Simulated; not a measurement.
Input (PBE0/def2-TZVP):

Input:
```yaml
crystal:
  periodic: [false, false, false]
  atoms:
    - {symbol: Cd, position_ang: [-0.25348114, -0.15121435, -0.20638745]}
    - {symbol: C, position_ang: [1.29567546, 0.77293611, 1.05495482]}
    - {symbol: H, position_ang: [1.75467220, -0.08341125, 1.53686241]}
    - {symbol: H, position_ang: [0.71897939, 1.41798297, 1.70885077]}
    - {symbol: H, position_ang: [1.91939039, 1.28610057, 0.33115536]}
basis:
  gaussian:
    orbitals: def2-TZVP
hamiltonian:
  xc: {name: PBE0}
total_charge: 1
relax: {f_tol: 0.003, max_steps: 100}
```

End of the output:

```
mean field evaluation 8: about -5641.7506 eV, gradient 5.9e-2 eV
mean field evaluation 16: about -5641.8185 eV, gradient 2.4e-5 eV
mean field -5641.81848526 eV, -207.3330051713 hartree, gradient 2.4e-5 eV, S^2 0.000000; 0 other end points of the search recorded, 0 dependent functions left out
the calculation of the forces begins
reference -5641.81851436 eV, -207.3330062408 hartree; 14, 14 occupied and 75, 75 virtual orbitals, 732 factors
relax step   1: F+E_penalty+E_count = -5641.81848526 eV  Δ(F+E_penalty+E_count) = +0.000e0 eV  max|allowed force component| = 3.140e-1 eV/Å  Δτ_max = 0.0000 Å  (27 SCF iters, accepted)
these checks for a lower state are left out or cut short: starts, cluster_reference, orbital_swaps, neighbouring_geometries, increment
integrals: 0.02 GiB planned
732 factors; their error is unknown
mean field: 0.23 GiB planned
mean field -5641.82694724 eV, -207.3333161433 hartree, gradient 2.4e-5 eV, S^2 0.000000; 0 other end points of the search recorded, 0 dependent functions left out
the calculation of the forces begins
reference -5641.82697631 eV, -207.3333172118 hartree; 14, 14 occupied and 75, 75 virtual orbitals, 732 factors
relax step   2: F+E_penalty+E_count = -5641.82694724 eV  Δ(F+E_penalty+E_count) = -8.462e-3 eV  max|allowed force component| = 1.119e-1 eV/Å  Δτ_max = 0.0259 Å  (29 SCF iters, accepted)
these checks for a lower state are left out or cut short: starts, cluster_reference, orbital_swaps, neighbouring_geometries, increment
integrals: 0.02 GiB planned
732 factors; their error is unknown
mean field: 0.23 GiB planned
mean field evaluation 32: about -5641.8276 eV, gradient 2.2e-5 eV
mean field -5641.82762031 eV, -207.3333408781 hartree, gradient 2.2e-5 eV, S^2 0.000000; 0 other end points of the search recorded, 0 dependent functions left out
the calculation of the forces begins
reference -5641.82764939 eV, -207.3333419469 hartree; 14, 14 occupied and 75, 75 virtual orbitals, 732 factors
relax step   3: F+E_penalty+E_count = -5641.82762031 eV  Δ(F+E_penalty+E_count) = -6.731e-4 eV  max|allowed force component| = 2.378e-2 eV/Å  Δτ_max = 0.0103 Å  (29 SCF iters, accepted)
these checks for a lower state are left out or cut short: starts, cluster_reference, orbital_swaps, neighbouring_geometries, increment
integrals: 0.02 GiB planned
732 factors; their error is unknown
mean field: 0.23 GiB planned
mean field -5641.82770685 eV, -207.3333440584 hartree, gradient 2.0e-5 eV, S^2 0.000000; 0 other end points of the search recorded, 0 dependent functions left out
the calculation of the forces begins
reference -5641.82773593 eV, -207.3333451271 hartree; 14, 14 occupied and 75, 75 virtual orbitals, 732 factors
relax step   4: F+E_penalty+E_count = -5641.82770685 eV  Δ(F+E_penalty+E_count) = -8.654e-5 eV  max|allowed force component| = 1.318e-3 eV/Å  Δτ_max = 0.0023 Å  (32 SCF iters, accepted)
integrals: 0.02 GiB planned
732 factors; their error is unknown
mean field: 0.23 GiB planned
mean field evaluation 64: about -5641.8277 eV, gradient 4.7e-5 eV
mean field -5641.82770685 eV, -207.3333440584 hartree, gradient 2.0e-5 eV, S^2 0.000000; 1 other end points of the search recorded, 0 dependent functions left out
the calculation of the forces begins
reference -5641.82773593 eV, -207.3333451271 hartree; 14, 14 occupied and 75, 75 virtual orbitals, 732 factors
Total energy: -5641.82773593 eV, -207.3333451271 hartree
Atom 0 at    -0.234631    -0.139968    -0.191040 Å, force    -0.001318    -0.000788    -0.001073 eV/Å
Atom 1 at     1.281065     0.764219     1.043059 Å, force     0.001311     0.000784     0.001067 eV/Å
Atom 2 at     1.752678    -0.082335     1.535022 Å, force    -0.000128     0.000425    -0.000152 eV/Å
Atom 3 at     0.719060     1.416048     1.706664 Å, force     0.000334    -0.000240    -0.000227 eV/Å
Atom 4 at     1.917064     1.284430     0.331731 Å, force    -0.000199    -0.000181     0.000385 eV/Å
Dipole moment:    -0.066064    -0.039410    -0.053790 e Å
```
